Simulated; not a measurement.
CH6B2Si can be A, `B1CB[SiH2]1`, or B, `CB1B[SiH2]1`.

Program: an electronic-structure code. Geometries: PBE0-D4/def2-TZVP. ΔE: electronic, gas phase. CCSD(T)/CBS is the MP2 limit (def2-TZVPP, def2-QZVPP) plus CCSD(T) − MP2 in def2-TZVPP, frozen cores. DFT in def2-TZVPP. B3LYP here is the variant with VWN-RPA as its local correlation; programs differ in this.

(1) Which isomer does CCSD(T)/CBS put lower? Give the gap. (Best estimate.)

(2) Give E(B) − E(A) in kJ/mol with B3LYP-D4, r2SCAN-D4, CCSD(T)/def2-SVP, LDA (SPW92), CCSD(T)/def2-TZVPP, PBE0-D4, PBE-D4. (Best estimate.)

(3) Does the order hold for the free energy at 298.15 K (harmonic terms from PBE0-D4)? (An estimate is asked.)

Largest T1 diagnostic: 0.015.

## Answers

(1) The calculation gave: A, by 7.8 kJ/mol.

(2) Computed: B3LYP-D4 -4.0, r2SCAN-D4 -1.0, CCSD(T)/def2-SVP 14.2, LDA (SPW92) 2.7, CCSD(T)/def2-TZVPP 5.5, PBE0-D4 10.8, PBE-D4 -4.3. The order is the other way round with B3LYP-D4, r2SCAN-D4, PBE-D4.

(3) The program gave: Yes: G(B) − G(A) = +4.5 kJ/mol.

From r2SCAN to r2SCAN0 (25 % exact exchange), in def2-TZVPP and without D4, E(B) − E(A) moves by +11.6 kJ/mol. At CCSD(T), def2-SVP lies +6.4 kJ/mol from the extrapolated value and def2-TZVPP −2.3 kJ/mol.

Wall times of runs on species here (10 atoms): CCSD(T)/def2-SVP single point (2 runs), 1.6 to 2.2 s each; PBE0-D4/def2-TZVP vibrational analysis (2 runs), 77 s to 2 min each. They ran on 2 threads of Arm Neoverse V2 or Intel Xeon 6975P-C. The hosts were shared, and the program was a development build.
